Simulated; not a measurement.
A nudged elastic band was laid between two geometries of H2LiSeSi (5 atoms, charge 0, multiplicity 2).

All numbers below come from UKS PBE-D4/def2-SVP.

| Item | Value |
| --- | --- |
| movable images | 5 |
| climbing image | yes |
| spring | 5.0 eV/Å² |
| optimiser | quadratic models (default) |
| start path | IDPP |
| force threshold | 0.05 eV/Å |
| iteration limit | 60 |
| end points | relaxed |

Initial state:

```xyz
5
Properties=species:S:1:pos:R:3
Li -1.017 -1.190 0.823
Se 1.281 -0.820 1.079
Si 0.438 0.280 -0.681
H -1.106 -0.066 -0.650
H 0.403 1.796 -0.570
```

Final state:

```xyz
5
Properties=species:S:1:pos:R:3
Li -0.895 -0.967 1.764
Se 1.257 -0.948 0.859
Si -0.106 0.300 -0.391
H -0.405 -0.176 -1.795
H 0.149 1.790 -0.437
```

Which bonds break or form, and what moves?

No bond is made or broken.

What energy profile does the band end with?

The forces met the threshold. The highest image is number 3 of 0 to 6, 29.3 kJ/mol above the first end and 24.6 kJ/mol above the last; the last end lies 4.7 kJ/mol above the first. A vibrational analysis at the climbing image gives one clearly imaginary mode, 469i cm⁻¹: a first-order saddle point.

```
image  path coordinate (Å)  energy (kJ/mol)
    0                 0.00              0.0
    1                 0.53              8.8
    2                 1.05             21.0
    3                 1.59             29.3
    4                 1.80             21.6
    5                 2.01              8.7
    6                 2.23              4.7
```

What is the geometry of the highest image?


```xyz
5
Properties=species:S:1:pos:R:3:forces:R:3
Li -0.835 -0.857 1.629 0.00 0.00 0.00
Se 1.289 -1.125 0.744 0.00 0.00 0.00
Si 0.241 0.328 -0.580 0.02 -0.01 0.00
H -0.769 -0.120 -1.602 -0.01 0.00 -0.01
H 0.074 1.773 -0.192 -0.01 0.01 0.00
```

What are the harmonic wavenumbers there?

469i, 118, 209, 429, 476, 538, 918, 2123, 2147 cm⁻¹.

The run took 2.1 min on 1 thread of Arm Neoverse V1, with other jobs on the host, peak memory 0.25 GiB.
